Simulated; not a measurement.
All-electron atom: Os I in [Xe] 4f14 5d6 6s2.

Method: scalar-relativistic Kohn-Sham, PBE, spin-polarised, spherical densities, finite nucleus; open shells are filled with parallel spins first (spin-orbit coupling, left out, can overturn this in heavy ions); Fermi nuclear charge, rms radius 5.4126 fm; computed with a radial shooting solver on a logarithmic mesh with Libxc functionals.

Energy parts (eV):
| part | energy |
|---|---|
| total | -469418.56 |
| kinetic | 520072.10 |
| electron-nucleus | -1163218.30 |
| Hartree | 182931.11 |
| exchange-correlation | -9203.47 |

Orbitals (lengths in bohr, moments of r in powers of bohr; <r^-3> diverges for s and p1/2; r(90%) holds 90 % of the orbital's charge):
| orbital | occ. | eigenvalue (eV) | <1/r> | <r^-3> | r(90%) |
|---|---|---|---|---|---|
| 1s down | 1 | -73845.75 | 90.42 | - | 0.0323 |
| 1s up | 1 | -73845.75 | 90.42 | - | 0.0323 |
| 2s up | 1 | -12861.69 | 21.17 | - | 0.116 |
| 2s down | 1 | -12861.48 | 21.17 | - | 0.116 |
| 2p up | 3 | -11202.38 | 19.05 | 21900 | 0.110 |
| 2p down | 3 | -11202.21 | 19.05 | 21900 | 0.110 |
| 3s up | 1 | -2992.953 | 7.845 | - | 0.284 |
| 3s down | 1 | -2992.883 | 7.845 | - | 0.284 |
| 3p up | 3 | -2505.492 | 7.212 | 4934 | 0.291 |
| 3p down | 3 | -2505.413 | 7.212 | 4934 | 0.291 |
| 3d up | 5 | -1960.114 | 6.804 | 625.9 | 0.273 |
| 3d down | 5 | -1959.967 | 6.804 | 625.9 | 0.273 |
| 4s up | 1 | -631.4697 | 3.345 | - | 0.620 |
| 4s down | 1 | -631.2699 | 3.345 | - | 0.620 |
| 4p up | 3 | -471.5212 | 3.033 | 1162 | 0.667 |
| 4p down | 3 | -471.3363 | 3.032 | 1162 | 0.667 |
| 4d up | 5 | -272.7150 | 2.706 | 127.2 | 0.732 |
| 4d down | 5 | -272.4985 | 2.707 | 127.3 | 0.731 |
| 5s up | 1 | -92.0842 | 1.331 | - | 1.45 |
| 5s down | 1 | -90.3596 | 1.340 | - | 1.44 |
| 4f up | 7 | -51.9112 | 2.238 | 22.88 | 0.912 |
| 5p up | 3 | -51.6641 | 1.123 | 177.8 | 1.71 |
| 4f down | 7 | -51.5282 | 2.244 | 22.99 | 0.905 |
| 5p down | 3 | -49.4463 | 1.133 | 182.0 | 1.70 |
| 5d up | 5 | -7.2243 | 0.7370 | 9.376 | 2.82 |
| 6s up | 1 | -6.6774 | 0.4367 | - | 4.34 |
| 6s down | 1 | -5.3588 | 0.4085 | - | 4.67 |
| 5d down | 1 | -4.7921 | 0.7172 | 9.010 | 3.04 |
| 6p up | 0 | -1.4741 | 0.2842 | 8.957 | 6.98 |
| 6p down | 0 | -1.0087 | 0.2493 | 6.011 | 8.08 |

The highest occupied level is 5d down at -4.792 eV. Spin moment in Bohr magnetons: 4. The spin density at the nucleus is -0.18 e/bohr^3 (1s -0.07, 2s -1.69, 3s 0.14, 4s 1.95, 5s -19.09, 6s 18.59). The density falls to 0.001 e/bohr^3 at r = 4.61 bohr. The electron density at the nucleus is 1.789e+06 e/bohr^3 (large components only). Summed over all electrons, <r^2> = 66.68 bohr^2, which gives a Langevin (diamagnetic) susceptibility term of -52.8 x 10^-6 cm^3/mol.

The calculation behind this took 0.27 s on one thread (processor not recorded).
